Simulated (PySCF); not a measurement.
Level of theory: PySCF with PBE-D3(BJ)/def2-TZVP // B3LYP-D3(BJ)/def2-SVP. All species are isolated molecules in the gas phase. One relaxed conformer stands for a flexible species; it need not be the lowest. Excitations are Tamm–Dancoff values on a coarser integration grid. The basis has no diffuse functions, so Rydberg states are missing or too high.

Reference species (SMILES): `c1cnccc1-c1ccncc1` (C–C–C–C torsion 34°) (neutral, multiplicity 1).

The HOMO–LUMO gap is 3.34 eV and the S1–T1 gap (TDA) is 0.33 eV. The T1 excitation (TDA) comes out as 3.16 eV.

Changed species: `c1ccc(-c2ccncc2)nc1` (N–C–C–C torsion 1°) (2 ring CH replaced by N; the reference has 2 ring CH replaced by N).

**Question.** What does the change do to the HOMO–LUMO gap, S1–T1 gap (TDA) and T1 excitation (TDA)?

**Answer.** the HOMO–LUMO gap drops by 0.17 eV, to 3.17 eV; the S1–T1 gap (TDA) falls by 0.02 eV, to 0.31 eV; the T1 excitation (TDA) drops by 0.16 eV, to 3.00 eV.
